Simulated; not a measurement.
A set of 12 reactions (isomerisation), with CCSD(T)/CBS values in kJ/mol:

| reaction | ΔE |
| --- | --- |
| `C=C=CN=C` → `C=CN1C=C1` | 179.6 |
| `C=C(O)F` → `CC(=O)F` | -103.4 |
| `C=C(C)OC` → `OC1CCC1` | 0.8 |
| `CN(C)N` → `CNNC` | 16.4 |
| `[CH3][Ge]([NH2])([OH])[F]` → `N[CH2][GeH]([OH])[F]` | 126.2 |
| `C=N[SiH](N)Cl` → `N=C(N)[SiH2]Cl` | 124.8 |
| `C=NC=O` → `C1=NCO1` | 66.9 |
| `O[SiH]1CCO1` → `O=COC[SiH3]` | 250.4 |
| `[SiH3][CH2][GeH2][SH]` → `CS[SiH2][GeH3]` | 21.3 |
| `C/C=C(\N)F` → `C=C(F)NC` | 33.3 |
| `Cl[SiH]1C[SiH2]N1` → `C=N[SiH]([SiH3])Cl` | 213.3 |
| `C=NC(C)O` → `C=C(N)OC` | 9.2 |

Calculated with an electronic-structure code (gas phase, PBE0-D4/def2-TZVP geometries, no zero-point term in ΔE). CCSD(T)/CBS is the MP2 limit (def2-TZVPP, def2-QZVPP) plus CCSD(T) − MP2 in def2-TZVPP, frozen cores. This one scheme is used for every species. Functionals use def2-TZVPP. B3LYP here is the variant with VWN-RPA as its local correlation; programs differ in this. For Ge outer-core shells are correlated without core-valence functions, which leaves a few kJ/mol of doubt a bond. Scalar relativity is left out up to krypton. Each species was taken in one conformer, which may not be the lowest.

Q: Give the mean, mean absolute and largest difference (level minus CCSD(T)/CBS, kJ/mol) for: PBE0-D4, B3LYP-D4, ωB97X-V, ωB97M-V, B2PLYP, PBE, r2SCAN, PBE0, B3LYP, HF/def2-TZVPP, MP2/def2-TZVPP, HF/def2-QZVPP, SCS-MP2/def2-QZVPP, HF/CBS(def2). (Best estimate.)

A: The calculation gave: 
```json
{"level": "PBE0-D4", "mean": "-6.7", "mean absolute": "7.4", "largest": "-20.8"}
{"level": "B3LYP-D4", "mean": "-3.0", "mean absolute": "13.2", "largest": "-29.3"}
{"level": "ωB97X-V", "mean": "-6.0", "mean absolute": "6.0", "largest": "-15.3"}
{"level": "ωB97M-V", "mean": "-1.8", "mean absolute": "3.3", "largest": "-8.8"}
{"level": "B2PLYP", "mean": "-1.4", "mean absolute": "8.2", "largest": "-18.4"}
{"level": "PBE", "mean": "-10.4", "mean absolute": "12.7", "largest": "-35.9"}
{"level": "r2SCAN", "mean": "-3.5", "mean absolute": "7.8", "largest": "-17.7"}
{"level": "PBE0", "mean": "-7.0", "mean absolute": "7.9", "largest": "-21.3"}
{"level": "B3LYP", "mean": "-3.5", "mean absolute": "14.4", "largest": "-30.8"}
{"level": "HF/def2-TZVPP", "mean": "1.9", "mean absolute": "14.1", "largest": "33.6"}
{"level": "MP2/def2-TZVPP", "mean": "1.3", "mean absolute": "5.6", "largest": "15.2"}
{"level": "HF/def2-QZVPP", "mean": "2.2", "mean absolute": "13.9", "largest": "32.5"}
{"level": "SCS-MP2/def2-QZVPP", "mean": "0.7", "mean absolute": "2.8", "largest": "-6.8"}
{"level": "HF/CBS(def2)", "mean": "2.2", "mean absolute": "13.8", "largest": "32.4"}
```

The largest T1 diagnostic in the set is 0.016, for `C=NC=O` (customary mark 0.02).

CCSD(T)/CBS is a level of theory with its own doubt, and the functionals carry their triple-zeta basis error, so these figures describe this set and don't rank the functionals.

Wall times of runs on species here (7 to 13 atoms): PBE0-D4/def2-TZVPP single point (24 runs), 1 to 4.2 s each on 2 to 4 threads; wB97X-V/def2-TZVPP single point (24 runs), 2.5 to 11 s each on 2 to 4 threads; wB97M-V/def2-TZVPP single point (24 runs), 3.4 to 16 s each on 2 to 4 threads; MP2/def2-QZVPP single point (23 runs), 7.5 to 39 s each on 2 to 4 threads; CCSD(T)/def2-QZVPP single point, 47 s on one NVIDIA H100 GPU, with 2 threads; CCSD(T)/def2-TZVPP single point (24 runs), 9 s to 5.4 min each on 2 to 4 threads, plus one NVIDIA H100 GPU for one of the runs. They ran on various AMD EPYC, Arm Neoverse and Intel Xeon processors (where recorded). Some hosts and some GPUs were shared, and the program was a development build.
